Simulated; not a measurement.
Values are calculated unless marked as measured or tabulated.
Species: Ra4+. Configuration: [Xe] 4f14 5d10 6s1 6p5 (not the ground configuration). Level of theory: scalar-relativistic Kohn-Sham, LDA (Slater exchange, VWN5 correlation), spin-polarised, spherical densities, finite nucleus; open shells are filled with parallel spins first (spin-orbit coupling, left out, can overturn this in heavy ions); Fermi nuclear charge, rms radius 5.7211 fm (a radial shooting solver on a logarithmic mesh with Libxc functionals).

Unscreened Slater integrals over Kohn-Sham orbitals (eV). They are taken over the spin-up orbitals.

F0(6p,6p): 12.757
F2(6p,6p): 7.0440
F0(6p,6s): 13.749
G1(6p,6s): 8.7546
F0(6p,5d): 15.402
F2(6p,5d): 5.3510
G1(6p,5d): 1.7430
G3(6p,5d): 1.6342
F0(6p,5p): 15.799
F2(6p,5p): 4.5233
G0(6p,5p): 0.80582
G2(6p,5p): 1.1105
F0(6s,6s): 15.161
F0(6s,5d): 17.743
G2(6s,5d): 3.3211
F0(6s,5p): 18.331
G1(6s,5p): 1.6202
F0(5d,5d): 24.706
F2(5d,5d): 13.094
F4(5d,5d): 8.8804
F0(5d,5p): 26.782
F2(5d,5p): 13.913
G1(5d,5p): 17.258
G3(5d,5p): 10.850
F0(5p,5p): 29.632
F2(5p,5p): 15.996

Derived for the open shells (J is the average intra-shell exchange parameter used in DFT+U). 6p: J = F2/5 = 1.409 eV.

The calculation behind this needed 0.36 s of wall time on one thread (processor not recorded).
